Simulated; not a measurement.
All-electron atom: No4+ in [Rn] 5f12. All-electron calculation, scalar-relativistic Kohn-Sham, SCAN, spin-polarised, spherical densities, finite nucleus; open shells are filled with parallel spins first (spin-orbit coupling, left out, can overturn this in heavy ions); meta-GGA in the generalised Kohn-Sham scheme; Fermi nuclear charge, rms radius 5.9 fm (estimated from 0.836 A^(1/3) + 0.57 fm). Program: a radial shooting solver on a logarithmic mesh with Libxc functionals.

Local quantities along the radius. ELF = 1/(1 + alpha^2) is the electron localisation function; alpha = (tau - tau_W)/tau_unif compares the Pauli kinetic energy density with that of the uniform gas (summed over spins); r v_xc is r times the local exchange-correlation potential of spin up (hartree bohr, multiplicative part alone); s = |grad rho|/(2 (3 pi^2)^(1/3) rho^(4/3)) is the reduced gradient. tau is taken from the large components.

r (bohr)     ELF    alpha    r v_xc       s
0.0007612  1.000  0.01657   -0.1789   1.081
0.0008791  1.000  0.01795   -0.1928   1.009
0.001015   1.000  0.01960   -0.2084  0.9449
0.001172   1.000  0.02159   -0.2256  0.8892
0.001354   0.999  0.02400   -0.2447  0.8411
0.001564   0.999  0.02697   -0.2656  0.8004
0.001821   0.999  0.03092   -0.2896  0.7648
0.002103   0.999  0.03570   -0.3142  0.7379
0.002428   0.998  0.04187   -0.3406  0.7173
0.002804   0.998  0.04997   -0.3686  0.7029
0.003239   0.996  0.06083   -0.3983  0.6946
0.00374    0.994  0.07569   -0.4294  0.6922
0.004354   0.991  0.09790   -0.4638  0.6961
0.005029   0.984   0.1283   -0.4984  0.7055
0.005807   0.971   0.1731   -0.5361  0.7200
0.006707   0.946   0.2399   -0.5806  0.7378
0.007746   0.896   0.3408   -0.6400  0.7558
0.008945   0.805   0.4917   -0.7211  0.7677
0.01041    0.658   0.7207   -0.5176  0.7611
0.01203    0.501   0.9985   -0.5196  0.7220
0.01389    0.383    1.268   -0.7692  0.6398
0.01604    0.336    1.406   -0.6602  0.5208
0.01853    0.362    1.328   -0.6566  0.3986
0.02157    0.461    1.081   -0.6204  0.3101
0.02491    0.590   0.8340    -1.105  0.2825
0.02876    0.695   0.6618    -1.004  0.3009
0.03322    0.746   0.5830    -1.065  0.3482
0.03836    0.735   0.5997    -1.145  0.4082
0.04431    0.652   0.7302    -1.058  0.4615
0.05158    0.493    1.013   -0.8975  0.4734
0.05957    0.370    1.304    -1.123  0.4044
0.06879    0.361    1.331    -1.089  0.2812
0.07945    0.472    1.058    -1.039  0.2014
0.09176    0.623   0.7779    -1.547  0.2135
0.106      0.699   0.6564    -1.581  0.2886
0.1234     0.655   0.7262    -1.523  0.3879
0.1425     0.484    1.032    -1.208  0.4375
0.1645     0.335    1.410    -1.393  0.3559
0.19       0.369    1.306    -1.399  0.2000
0.2195     0.555   0.8958    -1.658  0.1595
0.2555     0.698   0.6585    -1.924  0.2478
0.295      0.696   0.6602    -1.923  0.3811
0.3407     0.553   0.8996   -0.9238  0.5112
0.3935     0.344    1.380    -1.544  0.5224
0.4545     0.308    1.501    -1.480  0.3476
0.5249     0.479    1.043    -1.373  0.2330
0.611      0.636   0.7563    -1.833  0.2821
0.7057     0.623   0.7784    -1.715  0.3817
0.815      0.528   0.9448    -1.337  0.4585
0.9412     0.458    1.087    -1.382  0.4895
1.087      0.460    1.085    -1.336  0.5083
1.255      0.508   0.9833    -1.283  0.5685
1.461      0.544   0.9163    -1.189  0.7141
1.688      0.512   0.9760    -1.087  0.9554
1.949      0.405    1.212    -1.563   1.352
2.251      0.236    1.798   -0.4650   2.041
2.6        0.088    3.224   -0.4019   3.277
3.002      0.020    7.023   -0.3193   5.662
3.495      0.002    20.19   -0.2026   11.07
4.036      0.000    70.38   -0.1066   23.12
4.662      0.000    320.9  -0.04457   54.02

On this mesh the ELF has minima near r = 0.016, 0.069, 0.16, 0.45, 0.94 bohr, which separate the shells, and maxima near 0.033 (0.75), 0.11 (0.70), 0.26 (0.70), 0.61 (0.64), 1.5 (0.54).

Timing: the calculation behind this took 0.57 s on one thread of Intel Xeon Platinum 8259CL. The host was shared, so the time is rough.
